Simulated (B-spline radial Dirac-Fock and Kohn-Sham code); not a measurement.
Electron momentum distribution of U⁶¹⁺: Compton profiles

System: the U⁶¹⁺ ion, [Ar] 3d10 4s2 4p1.

Input of the calculation (task.json; shells as n, l, electrons):

```json
{"items": [{
  "Z": 92,
  "q": 61,
  "cfg": [[1, 0, 2], [2, 0, 2], [2, 1, 6], [3, 0, 2], [3, 1, 6], [3, 2, 10], [4, 0, 2], [4, 1, 1]],
  "A": 238,
  "rrms": 5.8571,
  "do": ["scatter"],
  "s": [0.0, 0.07, 0.08, 0.1, 0.11, 0.14, 0.16, 0.19, 0.23, 0.28, 0.33, 0.4, 0.48, 0.57, 0.68, 0.81, 0.97, 1.17, 1.39, 1.67, 1.99, 2.38, 2.85],
  "pz": [0, 0.1, 0.2, 0.3, 0.4, 0.5, 0.6, 0.8, 1.0, 1.2, 1.4, 1.6, 1.8, 2.0, 2.5, 3.0, 4.0, 5.0, 7.0, 10.0, 15.0, 20.0, 30.0, 40.0, 60.0, 100.0],
  "hv_scatter": [1000, 8047.8, 10000, 20000, 30000, 100000, 500000, 1000000]
}]}
```

Command: `python xray_run.py task.json out`

Calculated with a radial finite-basis atomic code, using the impulse approximation on Dirac-Fock orbitals of the configuration average with a finite nucleus. pz is in atomic units of momentum; subshell profiles are per electron, for a selection of subshells; open shells are spread over both j values by their weights.

| pz | J total | J 2s1/2 | J 3s1/2 | J 3d5/2 | J 4p3/2 |
| --- | --- | --- | --- | --- | --- |
| 0 | 0.9725 | 0.0266 | 0.0564 | 0.0243 | 0.0645 |
| 0.5 | 0.9694 | 0.0266 | 0.0562 | 0.0243 | 0.0645 |
| 0.6 | 0.9681 | 0.0266 | 0.0561 | 0.0243 | 0.0645 |
| 0.8 | 0.9648 | 0.0265 | 0.0559 | 0.0243 | 0.0644 |
| 1 | 0.9605 | 0.0265 | 0.0556 | 0.0243 | 0.0644 |
| 1.2 | 0.9554 | 0.0265 | 0.0552 | 0.0243 | 0.0644 |
| 1.4 | 0.9494 | 0.0264 | 0.0547 | 0.0243 | 0.0642 |
| 1.6 | 0.9427 | 0.0264 | 0.0542 | 0.0243 | 0.0641 |
| 1.8 | 0.9353 | 0.0263 | 0.0537 | 0.0243 | 0.0639 |
| 2 | 0.9272 | 0.0263 | 0.0530 | 0.0243 | 0.0636 |
| 2.5 | 0.9045 | 0.0261 | 0.0512 | 0.0243 | 0.0624 |
| 3 | 0.8793 | 0.0259 | 0.0490 | 0.0243 | 0.0606 |
| 4 | 0.8250 | 0.0253 | 0.0440 | 0.0243 | 0.0545 |
| 5 | 0.7714 | 0.0247 | 0.0383 | 0.0242 | 0.0455 |
| 7 | 0.6798 | 0.0230 | 0.0266 | 0.0240 | 0.0251 |
| 10 | 0.5694 | 0.0198 | 0.0131 | 0.0228 | 0.00873 |
| 15 | 0.3885 | 0.0139 | 0.00502 | 0.0177 | 0.00668 |
| 20 | 0.2499 | 0.00871 | 0.00457 | 0.0111 | 0.00293 |
| 30 | 0.1118 | 0.00265 | 0.00244 | 0.00304 | 0.000546 |
| 40 | 0.05577 | 0.000899 | 0.000627 | 0.000745 | 0.000480 |
| 60 | 0.01892 | 0.000635 | 0.000145 | 5.64e-05 | 0.000147 |
| 100 | 0.004592 | 0.000336 | 8.86e-05 | 1.10e-06 | 1.06e-05 |

J(0) = 0.9725. The 4s1/2 subshell gives the largest part, 20 %.

Mean momentum ⟨p⟩ by subshell (a.u.): 1s1/2 111, 2s1/2 39.7, 2p1/2 51.4, 2p3/2 41.4, 3s1/2 20.2, 3p1/2 23.9, 3p3/2 21.0, 3d3/2 25.1, 3d5/2 24.2, 4s1/2 12.6, 4p1/2 14.2, 4p3/2 13.1.
